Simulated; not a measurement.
Reaction (formal exchange of groups at a V–N bond): `[NH]=[V]([NH2])([Cl])[Cl]` + CH₄ → `[CH3][V](=[NH])([Cl])[Cl]` + NH₃

Calculated with an electronic-structure code (gas phase, PBE0-D4/def2-TZVP geometries, no zero-point term in ΔE). CCSD(T)/CBS is the MP2 limit (def2-TZVPP, def2-QZVPP) plus CCSD(T) − MP2 in def2-TZVPP, frozen cores. This one scheme is used for every species. DFT in def2-TZVPP. For V outer-core shells are correlated without core-valence functions, which leaves a few kJ/mol of doubt a bond. Scalar relativity is left out up to krypton. One conformer a species, not always the lowest.

Is it downhill or uphill in electronic energy at CCSD(T)/CBS, and by how much? (Best estimate.)

Computed: Uphill: ΔE = +98.2 kJ/mol.

What do these levels give: B97M-V, B2PLYP, PBE-QIDH, r2SCAN0, MP2/def2-SVP, CCSD(T)/def2-SVP? (Best estimate.)

Computed: B97M-V 104.7, B2PLYP 115.0, PBE-QIDH 108.9, r2SCAN0 99.8, MP2/def2-SVP 154.2, CCSD(T)/def2-SVP 113.4 kJ/mol.

Largest T1 diagnostic among the species: 0.030, so the coupled-cluster value is less sure than usual.

In def2-TZVPP, CCSD(T) changes the Hartree–Fock value by +20.7 kJ/mol (the triples alone add +12.6 kJ/mol) and MP2 changes it by +48.3 kJ/mol. Leaving LDA and LC-ωPBE aside and taking each functional with its dispersion term where it has one, the values, not all of them listed here, spread over 19.6 kJ/mol, from BHLYP-D4 to B2PLYP. LDA lies +5.0 kJ/mol from PBE without D4.

Wall times of runs on species here (4 to 9 atoms): LC-wPBE/def2-TZVPP single point (2 runs), 0.75 to 3.6 s each; B97M-V/def2-TZVPP single point (4 runs), 1 to 16 s each; PBE0-D4/def2-TZVP relaxation (4 runs), 0.85 to 55 s each; CCSD(T)/def2-TZVPP single point (4 runs), 0.55 s to 9.3 min each. They ran on 2 to 4 threads of various AMD EPYC and Arm Neoverse processors (where recorded). Some hosts were shared, and the program was a development build.
